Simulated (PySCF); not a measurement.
B3LYP has the VWN-RPA correlation part, as in Gaussian. Excitations are Tamm–Dancoff values on a coarser integration grid. The basis has no diffuse functions, so Rydberg states are missing or too high.

Cartesian coordinates (Å):
```xyz
28

C     -1.3275     2.6901     0.6329
N     -0.0890     2.0270     0.2990
C      0.9304     2.9258    -0.1886
In     0.0000     0.0006    -0.0013
N      1.8102    -0.9578     0.0971
C      2.0573    -2.2117    -0.5749
C      3.0173    -0.2611     0.4745
N     -1.7288    -1.1019     0.0281
C     -2.9664    -0.6131    -0.5324
C     -1.7117    -2.5326     0.2223
H     -1.8033     3.2001    -0.2347
H     -2.0619     1.9793     1.0431
H     -1.1658     3.4718     1.4052
H      1.8635     2.3871    -0.4166
H      1.1766     3.7033     0.5655
H      0.6292     3.4689    -1.1123
H      1.1151    -2.7208    -0.8320
H      2.6400    -2.9054     0.0678
H      2.6373    -2.0958    -1.5178
H      2.7875     0.6655     1.0235
H      3.6584     0.0138    -0.3931
H      3.6465    -0.8868     1.1426
H     -3.8298    -0.8579     0.1223
H     -3.1965    -1.0482    -1.5307
H     -2.9480     0.4818    -0.6501
H     -1.8317    -3.1082    -0.7230
H     -0.7710    -2.8596     0.6923
H     -2.5379    -2.8541     0.8913
```
Charge 0, multiplicity 1.

Problem. Estimate the S1 oscillator strength, HOMO and T1 excitation (TDA) that B3LYP-D3(BJ)/def2-TZVP // B3LYP-D3(BJ)/def2-SVP run with PySCF 2.14.0 returns for this input.

Solution. 
```json
{
 "S1 oscillator strength": "0.035",
 "HOMO": "-5.46 eV",
 "T1 excitation (TDA)": "2.89 eV"
}
```
